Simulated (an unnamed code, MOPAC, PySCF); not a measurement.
Quantity: isomer energy relative to the lowest isomer of its set, in kcal/mol, for 17 gas-phase cases. Each level is set beside frozen-core CCSD(T)/cc-pVTZ (unnamed code) at the same geometry; that level has limits of its own, so these are differences and not errors against nature. The cases were drawn at random from main-group species without core potentials whose T1 diagnostic is under 0.02 (0.04 for open shells) and whose DFT solution showed no instability where it was tested. HF, MP2 and DFT values come from PySCF or the unnamed code, semi-empirical ones (differences of heats of formation) from MOPAC.

```csv
case,reference level,PBE-D3(BJ)/def2-TZVP
`[SiH2]=C=C=[SiH2]` against `C#C[SiH]=[SiH2]`,16.8,11.2
`C[SiH2][SiH]=O` (C–Si–Si–O torsion 0°) against `C=[SiH]O[SiH3]` (C–Si–O–Si torsion 1°),13.1,6.65
`[SiH3]CC[SiH3]` (Si–C–C–Si torsion 180°) against `C[SiH2]C[SiH3]` (C–Si–C–Si torsion 59°),15.0,15.1
`FC#CCF` against `C#CC(F)F`,20.6,16.9
`S/C=C\SS` against `S=C(S)CS`,5.05,1.96
`C[SiH](C)[SiH3]` against `C[SiH2]C[SiH3]` (C–Si–C–Si torsion 59°),0.31,-2.00
`N[SiH2][SiH2]N` against `N[SiH2]N[SiH3]`,19.6,15.6
`[SiH2]=CO[SiH3]` (Si–C–O–Si torsion 0°) against `C=[SiH]O[SiH3]` (C–Si–O–Si torsion 1°),46.1,42.2
`N[SiH](N)[SiH3]` against `N[SiH2]N[SiH3]`,14.6,10.3
"`C=[SiH][SiH2]O` (C–Si–Si–O torsion -11°, Si–Si–O–H torsion -47°) against `C=[SiH]O[SiH3]` (C–Si–O–Si torsion 1°)",21.7,18.8
`SC=C(S)S` against `S=C(S)CS`,7.48,6.62
`F[Si]1=[SiH][SiH2]1` against `F[SiH]1[SiH]=[SiH]1`,6.89,6.31
`C=[Si](O)[SiH3]` (Si–Si–O–H torsion 180°) against `C=[SiH]O[SiH3]` (C–Si–O–Si torsion 1°),20.2,15.8
`C=NCN` against `[H]/N=C(/C)N`,23.1,25.8
`[H]/N=C\NC` (C–N–C–N torsion 6°) against `[H]/N=C(/C)N`,10.7,9.66
`FC=C=CF` against `C#CC(F)F`,8.27,0.09
`C/N=C\N` against `[H]/N=C(/C)N`,10.8,9.72
```

```
level                    cases  mean signed difference  mean absolute difference  largest
-----------------------  -----  ----------------------  ------------------------  -------
PBE-D3(BJ)/def2-TZVP        17                   -2.91                      3.25    -8.18
TPSSh-D3(BJ)/def2-TZVP       9                   -0.06                      1.50    +3.38
frozen-core MP2/cc-pVTZ     17                   +1.16                      1.19    +3.87
B3LYP/3-21G                 13                   +0.54                      5.11    +14.5
B3LYP/6-311+G**             13                   -1.12                      1.86    -5.26
B3LYP/6-31G*                13                   -1.89                      3.33    -6.84
B3LYP/LANL2DZ                8                   +0.57                      6.32    +15.8
BP86/6-31G*                 13                   -3.71                      4.81    -10.6
M06-2X/6-31G*               13                   -0.44                      2.48    -4.92
PBE/6-31G*                  13                   -3.96                      5.15    -11.8
SVWN5/6-31G*                13                   -3.68                      5.22    -12.3
frozen-core MP2/6-31G*      13                   +1.31                      3.01    +8.14
HF/3-21G                    13                   +6.48                      7.26    +19.8
HF/6-31G*                   13                   +2.55                      3.13    +7.51
HF/STO-3G                   13                   -6.26                      9.33    -24.2
HF/cc-pVTZ                  17                   +2.76                      3.31    +9.19
AM1                         13                   -8.19                      11.9    -38.2
PM3                         13                   -6.55                      7.31    -21.5
PM6                         13                   -0.31                      7.69    +14.5
PM7                         13                   -3.02                      9.65    -23.2
```

PBE-D3(BJ)/def2-TZVP lies farthest off for `FC=C=CF` against `C#CC(F)F` (-8.18 kcal/mol); `C[SiH2][SiH]=O` (C–Si–Si–O torsion 0°) against `C=[SiH]O[SiH3]` (C–Si–O–Si torsion 1°) (-6.44 kcal/mol); `[SiH2]=C=C=[SiH2]` against `C#C[SiH]=[SiH2]` (-5.54 kcal/mol). It lies closest for `[SiH3]CC[SiH3]` (Si–C–C–Si torsion 180°) against `C[SiH2]C[SiH3]` (C–Si–C–Si torsion 59°) (+0.16 kcal/mol); `F[Si]1=[SiH][SiH2]1` against `F[SiH]1[SiH]=[SiH]1` (-0.57 kcal/mol); `SC=C(S)S` against `S=C(S)CS` (-0.86 kcal/mol).
